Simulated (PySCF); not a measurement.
Species: ZrF4(en), C2H8F4N2Zr (singlet state).
Structure used (PBE0-D3(BJ)/def2-SVP), in Å, numbered top down from 1:
```xyz
17
C2H8F4N2Zr angstrom
Zr    -1.2932   -1.3170    0.0108
F     -0.8768   -0.9236    1.8840
F     -0.9140   -0.8980   -1.8649
N      1.1017   -0.9175    0.0119
C      1.3977    0.4671   -0.3570
C      0.4416    1.4111    0.3511
N     -0.9401    1.0845   -0.0015
H      1.3970   -1.1164    0.9685
H      1.5798   -1.5732   -0.6052
H      2.4378    0.7554   -0.1260
H      1.2633    0.5540   -1.4460
H      0.5420    1.2898    1.4406
H      0.7071    2.4544    0.1071
H     -1.1565    1.3733   -0.9563
H     -1.5987    1.5501    0.6218
F     -3.1917   -0.9867    0.0178
F     -0.9255   -3.2079    0.0037
```

The calculation used PBE0-D3(BJ)/def2-SVP geometry optimisation, gas phase, def2 core potentials past Kr in PySCF.

Which atoms are bound to Zr1, and at what distances?

6 atoms: F17 1.926 Å, F16 1.927 Å, F2 1.959 Å, F3 1.959 Å, N7 2.427 Å, N4 2.428 Å. The nearest atom not counted as bound is H14, at 2.86 Å (others tie with it).

List the angles at Zr1.

| angle | degrees | distance of the outer atoms (Å) |
| --- | --- | --- |
| N4–Zr1–F16 | 160.7 | 4.29 |
| N7–Zr1–F17 | 160.6 | 4.29 |
| F2–Zr1–F3 | 146.3 | 3.75 |
| F16–Zr1–F17 | 110.9 | 3.17 |
| F2–Zr1–F16 | 99.9 | 2.97 |
| F3–Zr1–F17 | 99.8 | 2.97 |
| F2–Zr1–F17 | 99.2 | 2.96 |
| F3–Zr1–F16 | 99.1 | 2.96 |
| N7–Zr1–F16 | 88.5 | 3.06 |
| N4–Zr1–F17 | 88.5 | 3.06 |
| F2–Zr1–N7 | 77.0 | 2.76 |
| F3–Zr1–N4 | 77.0 | 2.75 |
| F2–Zr1–N4 | 75.9 | 2.72 |
| F3–Zr1–N7 | 75.8 | 2.72 |
| N4–Zr1–N7 | 72.2 | 2.86 |

Describe the arrangement about Zr1 in numbers.

The three widest angles are 160.7°, 160.6° and 146.3°, the others run from 72.2° to 110.9°. The Zr–F distances aren't all alike: 1.926 to 1.959 Å.

What are the other bond lengths?

N4–C5, C6–N7 1.463 Å; C5–C6 1.519 Å. (A selection.)

Give some angles away from the centre.

Zr1–N4–C5 110.8°, N4–C5–C6 110.1°.

What are the rotational constants (commonest isotopes, rigid rotor)?

A = 1545, B = 939.5, C = 871.9 MHz: an asymmetric top.

Point group: C2 (tolerance 0.08 Å). Charge 0, singlet. Stationary, but not proved a minimum.

Cost: the PBE0-D3(BJ)/def2-SVP geometry optimisation behind this (17 atoms in its input) took 8.1 min of wall time on one thread of AMD EPYC 7R43, with a peak memory of 0.81 GiB. The host was shared, so the time is rough.
